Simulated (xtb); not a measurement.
Al₂Br₂F₄, singlet, at a GFN2-xTB geometry (such geometries of metal compounds can be far from the true shape); xtb with GFN2-xTB.

Here is a job for xtb.
```
$ xtb mol.xyz --gfn 2 --hess --json

# file mol.xyz
8

Al     1.55810956    -0.00134451     0.00036310
Al    -1.55809240     0.00136709     0.00731589
Br     0.00155530     1.81553385    -0.01098241
F      2.26190107     0.00238496     1.47426211
F      2.27338087    -0.00628316    -1.46799452
Br    -0.00158050    -1.81556702    -0.00029714
F     -2.25529235     0.00631564     1.48434075
F     -2.27991639    -0.00232106    -1.45783533
```

Q: Predict the main parts of the log of this xtb run.

A: 
```
   ID    Z sym.   atoms
    1   13 Al     1, 2
    2   35 Br     3, 6
    3    9 F      4, 5, 7, 8

           -------------------------------------------------
          |                Calculation Setup                |
           -------------------------------------------------

molecular fragmentation (1/2 indicates fragments):
11111112
# atoms in fragment 1/2:     7     1
 fragment masses (1/2) :      270.77       19.00
CMA distance (Bohr)    :   5.472
constraining FC (au)   :  0.0500

           -------------------------------------------------
          |                 G F N 2 - x T B                 |
           -------------------------------------------------

          ...................................................
          :                      SETUP                      :
          :.................................................:
          :  # basis functions                  56          :
          :  # atomic orbitals                  52          :
          :  # shells                           20          :
          :  # electrons                        48          :
          :  max. iterations                   250          :
          :  Hamiltonian                  GFN2-xTB          :
          :  restarted?                      false          :
          :  GBSA solvation                  false          :
          :  PC potential                    false          :
          :  electronic temp.          300.0000000     K    :
          :  accuracy                    1.0000000          :
          :  -> integral cutoff          0.2500000E+02      :
          :  -> integral neglect         0.1000000E-07      :
          :  -> SCF convergence          0.1000000E-05 Eh   :
          :  -> wf. convergence          0.1000000E-03 e    :
          :  Broyden damping             0.4000000          :
          :  net charge                          0          :
          :  unpaired electrons                  0          :
          ...................................................

 iter      E             dE          RMSdq      gap      omega  full diag
   1    -29.6454904 -0.296455E+02  0.221E+01    8.33       0.0  T
   2    -29.7932075 -0.147717E+00  0.968E+00    7.61       1.0  T
   3    -29.8197672 -0.265597E-01  0.748E+00    7.38       1.0  T
   4    -29.8209085 -0.114132E-02  0.230E+00    7.15       1.0  T
   5    -29.8219091 -0.100057E-02  0.129E+00    7.55       1.0  T
[...]
         :: total energy             -29.747400713790 Eh    ::
[...]
      10    173.56    -0.71454 ( 99.32%)    -0.68784 (  0.68%)    -0.71436
      11    224.64    -0.57285 ( 99.76%)    -0.61142 (  0.24%)    -0.57295
      12    273.79    -0.46874 ( 99.89%)    -0.55282 (  0.11%)    -0.46883
      13    295.34    -0.43029 ( 99.92%)    -0.53038 (  0.08%)    -0.43037
   ------------------------------------------------------------------------

   temp. (K)  partition function   enthalpy   heat capacity  entropy
                                   cal/mol     cal/K/mol   cal/K/mol   J/K/mol
 298.15  VIB  0.527E+05             5678.310     27.237     38.106
         ROT  0.426E+06              888.752      2.981     28.740
         INT  0.225E+11             6567.062     30.218     66.846
         TR   0.477E+28             1481.254      4.968     42.870
         TOT                        8048.3161    35.1865   109.7157   459.0503

       T/K    H(0)-H(T)+PV         H(T)/Eh          T*S/Eh         G(T)/Eh
   ------------------------------------------------------------------------
    298.15    0.128258E-01    0.256269E-01    0.521294E-01   -0.265025E-01
   ------------------------------------------------------------------------

         :::::::::::::::::::::::::::::::::::::::::::::::::::::
         ::                  THERMODYNAMIC                  ::
         :::::::::::::::::::::::::::::::::::::::::::::::::::::
         :: total free energy         -29.773903240087 Eh   ::
         ::.................................................::
         :: total energy              -29.747400713791 Eh   ::
         :: zero point energy           0.012801111310 Eh   ::
         :: G(RRHO) w/o ZPVE           -0.039303637605 Eh   ::
         :: G(RRHO) contrib.           -0.026502526295 Eh   ::
         :::::::::::::::::::::::::::::::::::::::::::::::::::::
imag cut-off (cm-1) :    5.00
 found            1  significant imaginary frequency
 writing imag mode distorted coords to xtbhess.xyz
 for further optimization.

           -------------------------------------------------
          | TOTAL ENERGY              -29.747400713791 Eh   |
          | TOTAL ENTHALPY            -29.721773794330 Eh   |
          | TOTAL FREE ENERGY         -29.773903240087 Eh   |
          | GRADIENT NORM               0.000073390947 Eh/α |
          | HOMO-LUMO GAP               7.348303629483 eV   |
           -------------------------------------------------

normal termination of xtb
```
